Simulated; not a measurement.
The numbers below are computed, except where a source is named.
All-electron atom: Fl I in [Rn] 5f14 6d10 7s2 7p2 (a chosen configuration; the ground configuration is not known). Level of theory: scalar-relativistic Kohn-Sham, exchange-only PBE, spin-polarised, spherical densities, point nucleus; open shells are filled with parallel spins first (spin-orbit coupling, left out, can overturn this in heavy ions) (a radial shooting solver on a logarithmic mesh with Libxc functionals).

Normalised radial functions P(r) = r R(r), r in bohr:

r          6p down
0.0009955   0.0069
0.001622    0.0142
0.002642    0.0289
0.004304    0.0574
0.007011    0.1075
0.01142     0.1810
0.01861     0.2458
0.03031     0.1965
0.04978    -0.0864
0.08109    -0.3358
0.1321      0.0780
0.2152      0.4204
0.3506     -0.4895
0.5711     -0.1259
0.9303      1.1236
1.516       0.6825
2.469       0.0989
4.022       0.0028
6.605       0.0000
10.76       0.0000

6p down: eigenvalue -76.228 eV, 4 radial nodes at r = 0.0442, 0.125, 0.279, 0.595 bohr, <r> = 1.11 bohr, 90 % of the charge inside 1.57 bohr.

Timing: the calculation behind this needed 0.61 s (wall time) on one thread (processor not recorded).
